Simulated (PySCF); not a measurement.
## Fe(II): tetrahedral complexes compared

All values are computed with PySCF: state-averaged CASSCF of the d shell with SC-NEVPT2, spin-free X2C, triple-zeta basis on the metal and double-zeta on the ligands, mean-field spin-orbit coupling; model geometries with bond lengths from ionic radii.

```tsv
complex	point group	M–L / Å	L–M–L / °	solvent
[FeCl4]2-	Td	2.37	109	water
[Fe(SH)4]2-	S4	2.40	109	water
[Fe(CN)4]2-	Td	1.89	109	water
[FeF4]2-	Td	1.96	109	water
```

Task: Rank by 10Dq at CASSCF level, lowest first.
A. [FeCl4]2-
B. [FeF4]2-
C. [Fe(SH)4]2-
D. [Fe(CN)4]2-

Result: A (2372 cm⁻¹), C (2881 cm⁻¹), B (3518 cm⁻¹), D (7106 cm⁻¹).

Task: Rank by the nephelauxetic ratio at CASSCF level, lowest first.
A. [Fe(SH)4]2-
B. [FeCl4]2-
C. [Fe(CN)4]2-
D. [FeF4]2-

Result: C (0.812), A (0.921), B (0.943), D (0.955).

Task: What are the ground states and moments?

Result: 
```csv
complex,shell,ground state (NEVPT2),total orbital splitting (CASSCF fit) / cm⁻¹,μeff(300 K) / μB
[FeCl4]2-,d6,5E,2372,5.30
[Fe(SH)4]2-,d6,5B (from 5E),4327,5.11
[Fe(CN)4]2-,d6,5E,7106,5.03
[FeF4]2-,d6,5E,3518,5.19
```

In [Fe(SH)4]2- the symmetry is lower than cubic, so the total splitting isn't 10Dq alone: it holds the effect of the lower symmetry too.

The tetrahedral shape is imposed. Real complexes may take another, with another ground state.

Run times: 4 timed runs behind this (inputs of 5 to 9 atoms) took 9.2 to 17 s of wall time each, on one thread of Arm Neoverse V1 or Intel Xeon Platinum 8488C. The hosts were shared with other jobs, which can slow a run.
